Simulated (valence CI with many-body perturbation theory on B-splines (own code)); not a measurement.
# Level structure of Bk90+

Calculated by valence CI with perturbative core correlation (CI+MBPT): five valence electrons over a frozen Dirac-Fock core [He], a basis of 9 s, 9 p, 8 d, 6 f, 3 g, 1 h functions for each j, with the one-electron correlation potential Σ1 (screened to all orders), the two-electron term Σ2, the three-electron term Σ3, Breit, model QED; selected single and double excitations, second order for the rest (own B-spline code, finite nucleus).

No measured spectrum was set against this ion. As an estimate, large intervals hold to a few tenths of a per cent, small ones and those within an open d or f shell to about a per cent. Among the levels kept, up to 1500 cm⁻¹ of a level comes from second order outside the variational space, and about a tenth of that is noise between levels of different J, which matters for small intervals.

Levels 46 to 83 of 83, with energies above the lowest level, (2s^2 2p1/2^2 2p3/2) J=3/2. "Leading %" is the weight of the configuration and term that name the level; weights of strongly mixed levels are sums over their largest components and can fall short. In the jj column 3d3/2^4 stands for four electrons in 3d with j = 3/2.

| No. | Configuration | Term | J | E (eV) | Leading % | Second component | Leading jj |
| --- | --- | --- | --- | --- | --- | --- | --- |
| 46 | 2s²2p²3d | ⁴F | 5/2 | 21895 | 50 | 40 % 2s²2p²3d ²F | 2s^2 2p1/2 2p3/2 3d3/2 (100 %) |
| 47 | 2s²2p²3d | ⁴F | 3/2 | 21896 | 43 | 25 % 2s²2p²3d ²P | 2s^2 2p1/2 2p3/2 3d3/2 (100 %) |
| 48 | 2s²2p²3d | ⁴D | 1/2 | 21908 | 77 | 16 % 2s²2p²3d ²P | 2s^2 2p1/2 2p3/2 3d3/2 (100 %) |
| 49 | 2s²2p²3d | ²G | 7/2 | 21911 | 58 | 25 % 2s²2p²3d ²F | 2s^2 2p1/2 2p3/2 3d3/2 (100 %) |
| 50 | 2s²2p²3d | ²D | 5/2 | 21929 | 38 | 30 % 2s²2p²3d ²F | 2s^2 2p1/2 2p3/2 3d3/2 (100 %) |
| 51 | 2s²2p²3d | ²D | 3/2 | 21936 | 48 | 19 % 2s²2p²3d ²P | 2s^2 2p1/2 2p3/2 3d3/2 (100 %) |
| 52 | 2s²2p²3d | ²P | 1/2 | 21951 | 40 | 29 % 2s²2p²3d ⁴P | 2s^2 2p1/2 2p3/2 3d3/2 (100 %) |
| 53 | 2s²2p²3d | ⁴D | 7/2 | 22222 | 31 | 22 % 2s²2p²3d ⁴F | 2s^2 2p1/2 2p3/2 3d5/2 (63 %) |
| 54 | 2s²2p²3d | ²P | 3/2 | 22248 | 28 | 14 % 2s²2p²3d ⁴P | 2s^2 2p1/2 2p3/2 3d5/2 (58 %) |
| 55 | 2s²2p²3d | ²G | 9/2 | 22249 | 66 | 34 % 2s²2p²3d ⁴F | 2s^2 2p1/2 2p3/2 3d5/2 (100 %) |
| 56 | 2s2p³3p | ⁴D | 7/2 | 22252 | 30 | 18 % 2s²2p²3d ⁴F | 2s 2p1/2^2 2p3/2 3p3/2 (62 %) |
| 57 | 2s²2p²3d | ²F | 5/2 | 22258 | 44 | 17 % 2s²2p²3d ⁴D | 2s^2 2p1/2 2p3/2 3d5/2 (100 %) |
| 58 | 2s2p³3p | ²P | 3/2 | 22265 | 15 | 11 % 2s²2p²3d ²P | 2s 2p1/2^2 2p3/2 3p3/2 (57 %) |
| 59 | 2s²2p²3d | ²D | 5/2 | 22269 | 37 | 23 % 2s²2p²3d ⁴P | 2s^2 2p1/2 2p3/2 3d5/2 (70 %) |
| 60 | 2s²2p²3d | ²F | 7/2 | 22284 | 71 | 12 % 2s²2p²3d ⁴F | 2s^2 2p1/2 2p3/2 3d5/2 (98 %) |
| 61 | 2s2p³3p | ⁴P | 5/2 | 22291 | 17 | 15 % 2s2p³3p ²D | 2s 2p1/2^2 2p3/2 3p3/2 (70 %) |
| 62 | 2s2p³3p | ²P | 1/2 | 22293 | 42 | 21 % 2s2p³3p ⁴P | 2s 2p1/2^2 2p3/2 3p3/2 (98 %) |
| 63 | 2s²2p²3d | ²D | 3/2 | 22299 | 57 | 27 % 2s²2p²3d ²P | 2s^2 2p1/2 2p3/2 3d5/2 (98 %) |
| 64 | 2s²2p²3d | ²P | 1/2 | 22303 | 53 | 38 % 2s²2p²3d ²S | 2s^2 2p1/2 2p3/2 3d5/2 (97 %) |
| 65 | 2s2p³3d | ⁴D° | 5/2 | 22385 | 30 | 15 % 2s2p³3d ⁶D° | 2s 2p1/2^2 2p3/2 3d3/2 (100 %) |
| 66 | 2s2p³3p | ²D | 5/2 | 22385 | 34 | 21 % 2s2p³3p ⁴P | 2s 2p1/2^2 2p3/2 3p3/2 (99 %) |
| 67 | 2s2p³3d | ⁴D° | 3/2 | 22394 | 30 | 20 % 2s2p³3d ⁶D° | 2s 2p1/2^2 2p3/2 3d3/2 (100 %) |
| 68 | 2s2p³3d | ²F° | 7/2 | 22395 | 28 | 21 % 2s2p³3d ⁴F° | 2s 2p1/2^2 2p3/2 3d3/2 (100 %) |
| 69 | 2s2p³3d | ⁴P° | 1/2 | 22405 | 47 | 23 % 2s2p³3d ⁶D° | 2s 2p1/2^2 2p3/2 3d3/2 (100 %) |
| 70 | 2s²2p²4p | ²P° | 3/2 | 22410 | 36 | 19 % 2s²2p²4p ⁴D° | 2s^2 2p1/2^2 4p3/2 (100 %) |
| 71 | 2s2p³3p | ²P | 3/2 | 22412 | 38 | 22 % 2s2p³3p ²D | 2s 2p1/2^2 2p3/2 3p3/2 (98 %) |
| 72 | 2s2p³3p | ⁴P | 1/2 | 22420 | 36 | 27 % 2s2p³3p ²P | 2s 2p1/2^2 2p3/2 3p3/2 (98 %) |
| 73 | 2s²2p²4d | ²D | 3/2 | 22459 | 43 | 31 % 2s²2p²4d ⁴F | 2s^2 2p1/2^2 4d3/2 (99 %) |
| 74 | 2s2p³3d | ²F° | 5/2 | 22516 | 36 | 20 % 2s2p³3d ⁴G° | 2s 2p1/2^2 2p3/2 3d3/2 (95 %) |
| 75 | 2s2p³3d | ²D° | 3/2 | 22518 | 40 | 21 % 2s2p³3d ⁴F° | 2s 2p1/2^2 2p3/2 3d3/2 (99 %) |
| 76 | 2s2p³3d | ⁴D° | 1/2 | 22537 | 44 | 32 % 2s2p³3d ²P° | 2s 2p1/2^2 2p3/2 3d3/2 (100 %) |
| 77 | 2s²2p²4d | ²D | 5/2 | 22612 | 38 | 18 % 2s²2p²4d ⁴D | 2s^2 2p1/2^2 4d5/2 (100 %) |
| 78 | 2s²2p²4f | ²F° | 5/2 | 22638 | 40 | 28 % 2s²2p²4f ⁴G° | 2s^2 2p1/2^2 4f5/2 (95 %) |
| 79 | 2s²2p²4f | ²F° | 7/2 | 22697 | 37 | 16 % 2s²2p²4f ²G° | 2s^2 2p1/2^2 4f7/2 (98 %) |
| 80 | 2s2p³3d | ⁴F° | 9/2 | 22717 | 52 | 24 % 2s2p³3d ⁶D° | 2s 2p1/2^2 2p3/2 3d5/2 (100 %) |
| 81 | 2s2p³3d | ⁴D° | 5/2 | 22751 | 29 | 20 % 2s2p³3d ²D° | 2s 2p1/2^2 2p3/2 3d5/2 (100 %) |
| 82 | 2s2p³3d | ⁴D° | 7/2 | 22757 | 41 | 18 % 2s2p³3d ²F° | 2s 2p1/2^2 2p3/2 3d5/2 (99 %) |
| 83 | 2s2p³3d | ²D° | 3/2 | 22770 | 32 | 20 % 2s2p³3d ⁴D° | 2s 2p1/2^2 2p3/2 3d5/2 (99 %) |

The run behind this took 2.8 min on one thread of Arm Neoverse V1. The host was shared, so the time is rough.
